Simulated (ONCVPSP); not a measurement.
Configuration tests for Fr (Z = 87) (ONCV)

francium, optimised norm-conserving Vanderbilt (ONCV), made with ONCVPSP 4.0.1 (PBEsol, scalar-relativistic). Core [Xe] 4f14 5d10, reference 6s2 6p6 7s1. Waves: 6s+7s: rc 3.15 bohr, ncon 4, nbas 8, qcut 4.5 1/bohr, 2 projectors; 6p: rc 3.50 bohr, ncon 5, nbas 8, qcut 3.8 1/bohr, 3 projectors, debl 0.9 Ha; d scattering state at 0.42 Ha: rc 2.75 bohr, ncon 4, nbas 7, qcut 3.2 1/bohr, local. Local part: the d channel. Core correction: Teter function fitted to the true core (icmod 2), fcfact 0.55.

Energies are relative to the spin-unpolarised reference configuration 6s2 6p6 7s1; without spin polarisation the order of configurations can differ from experiment.

(1) Give the all-electron excitation energy and the error of the potential for: 6s2 6p6 7s0; 6s2 6p6 7s0.5; 6s2 6p6 7s0 7p1; 6s1 6p6 7s1.

Levels in the configuration 6s1 6p6 7s1:

| level | all-electron (eV) | pseudo (eV) |
| --- | --- | --- |
| 6s | -38.494 | -38.879 |
| 6p | -21.288 | -21.391 |
| 7s | -7.574 | -7.593 |

Answers

(1)

```
valence configuration  charge  ΔE all-electron (eV)  error AE − PS (meV)
          6s2 6p6 7s0      +1                 3.971                 -0.4
        6s2 6p6 7s0.5    +0.5                 1.521                 -0.1
      6s2 6p6 7s0 7p1       0                 1.593                  0.0
          6s1 6p6 7s1      +1                33.390                 -191
```

Time and hardware: the ONCVPSP run behind this took 4.5 s (wall time) on one thread (processor not recorded).
